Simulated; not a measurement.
CH₃FO₂W, SMILES `[CH3][W](=[O])(=[O])[F]`. Total charge 0; spin multiplicity 1. W: def2 effective core potential.

```csv
atom,x (Å),y (Å),z (Å)
C1,-0.578,-0.692,-0.632
W2,0.523,0.622,0.582
O3,2.035,0.749,-0.180
O4,-0.277,2.113,0.440
F5,0.616,-0.013,2.327
H6,-0.092,-1.672,-0.642
H7,-0.635,-0.320,-1.657
H8,-1.594,-0.787,-0.237
```

Question: List the harmonic frequencies (cm⁻¹, unscaled) at PBE0-D4/def2-TZVP. (Estimate.)

Answer: The calculation gave: 137, 166, 200, 237, 238, 347, 570, 637, 704, 711, 1023, 1069, 1227, 1411, 1421, 3040, 3132, 3146.

Question: Is this a minimum?

Answer: Yes, all 18 modes are real.

Question: Give the ideal-gas thermochemistry at 298.15 K and 1 bar (rigid rotor, harmonic oscillator; point group Cs, symmetry number 1).

Answer: Zero-point energy 116.1 kJ/mol; H(298) − E = 136.1 kJ/mol; entropy 347.7 J/(mol·K), of which translation 177.7, rotation 111.4, vibration 58.6; G(298) − E = 32.5 kJ/mol.

Question: Rotational constants (cm⁻¹)?

Answer: 0.1223, 0.1074, 0.09912.

Wall-clock times of runs on this molecule (8 atoms): PBE0-D4/def2-TZVP relaxation, 13 s; PBE0-D4/def2-TZVP vibrational analysis, 67 s. They ran on 4 threads of Intel Xeon Platinum 8488C. The hosts were shared, and the program was a development build.
